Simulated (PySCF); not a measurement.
**A survey of $^{19}$F NMR shifts**

PySCF calculation with structure optimised with GFN2-xTB and σ from GIAO-PBE0/pcSseg-1; rapidly exchanging positions averaged, relativity neglected, in vacuum, a single conformation.

Shieldings were converted by a linear fit to measured shifts: $^{19}$F: δ = 146.13 − 0.903σ +14.6 on sp3 carbon (rms 6.0 ppm, 223 shifts, 7.0 ppm with the 5 outliers that the fit left out vs CFCl3, solution or neat liquid). A few per cent of atoms miss by over 2 rms, more outside the fitted compound classes.

(1) Give the $^{19}$F shifts of `C[P@](=O)(O)c1cccc(F)c1`.

(2) Order these by $^{19}$F shift, lowest first.
A. C#CC(=C)c1conc1F
B. FC([SiH3])=C=PC1=CCCC1
C. C=C[Si@@H](NC[SiH3])C(F)(F)F
D. O=C=Nc1cccc(F)c1

Results:

(1) 
```json
{"compound": "C[P@](=O)(O)c1cccc(F)c1", "environment": "aryl fluorine", "δ (ppm)": "-111.6"}
```

(2) A (-140.1 ppm, aryl fluorine), B (-122.2 ppm, vinylic fluorine), D (-109.9 ppm, aryl fluorine), C (-65.5 ppm, fluorine of a CF3 group).

Time and hardware: 5 timed runs behind this (PBE0/pcSseg-1 NMR shielding; inputs of 14 to 20 atoms) took 31 s to 2.2 min of wall time each (median 56 s), on one thread of various Arm Neoverse and Intel Xeon processors (where recorded). Some hosts were shared with other jobs.
